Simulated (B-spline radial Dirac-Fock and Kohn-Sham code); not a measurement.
# Total and shell-resolved photoionisation of Es⁶⁺

System: einsteinium as Es⁶⁺, configuration [Rn] 5f7.

Model: Dirac-Hartree-Slater photoionisation with all multipoles and Dirac-Fock thresholds. Program: a B-spline atomic structure program.

Computed thresholds (eV): K 138490.4, L1 26891.7, L2 25963.5, L3 20482.4, M1 7089.7, M2 6667.6, M3 5370.3, M4 4719.9, M5 4471.6, N1 1989.2, N2 1794.0, N3 1440.3, N4 1133.4, N5 1070.3, N6 664.4, N7 647.5, O1 537.6, O2 455.6, O3 365.4, O4 242.0, O5 228.3, O6 94.80, O7 92.62, P1 147.5, P2 118.1, P3 99.30.

| photon energy (eV) | total (b) | K (%) | L (%) | M (%) | N (%) | O (%) | P (%) |
| --- | --- | --- | --- | --- | --- | --- | --- |
| 124 | 7.953e+06 | – | – | – | – | 92.1 | 7.9 |
| 125 | 7.690e+06 | – | – | – | – | 92.0 | 8.0 |
| 272 | 618000 | – | – | – | – | 76.3 | 23.7 |
| 294 | 573100 | – | – | – | – | 77.4 | 22.6 |
| 360 | 587600 | – | – | – | – | 83.7 | 16.3 |
| 721 | 4.313e+06 | – | – | – | 85.2 | 14.0 | 0.9 |
| 1010 | 2.811e+06 | – | – | – | 84.8 | 14.4 | 0.8 |
| 1120 | 2.648e+06 | – | – | – | 86.1 | 13.2 | 0.8 |
| 1320 | 2.113e+06 | – | – | – | 86.4 | 12.8 | 0.8 |
| 1580 | 1.588e+06 | – | – | – | 86.6 | 12.6 | 0.8 |
| 1900 | 1.099e+06 | – | – | – | 86.0 | 13.2 | 0.8 |
| 2170 | 844400 | – | – | – | 85.6 | 13.5 | 0.9 |
| 2920 | 439700 | – | – | – | 84.3 | 14.6 | 1.1 |
| 4390 | 172100 | – | – | – | 82.7 | 15.9 | 1.4 |
| 4870 | 427400 | – | – | 68.5 | 25.9 | 5.1 | 0.5 |
| 6160 | 275000 | – | – | 72.1 | 22.7 | 4.7 | 0.5 |
| 13300 | 44220 | – | – | 74.1 | 20.4 | 4.8 | 0.6 |
| 20900 | 32030 | – | 56.6 | 32.1 | 8.8 | 2.2 | 0.3 |
| 22900 | 25090 | – | 56.3 | 32.3 | 8.9 | 2.2 | 0.3 |
| 36200 | 12710 | – | 73.9 | 19.2 | 5.3 | 1.4 | 0.2 |
| 37300 | 11770 | – | 73.9 | 19.2 | 5.3 | 1.4 | 0.2 |

Run: 4.9 s of CPU time on 1 thread of Neoverse-V1 (shared host), peak memory 0.40 GiB.
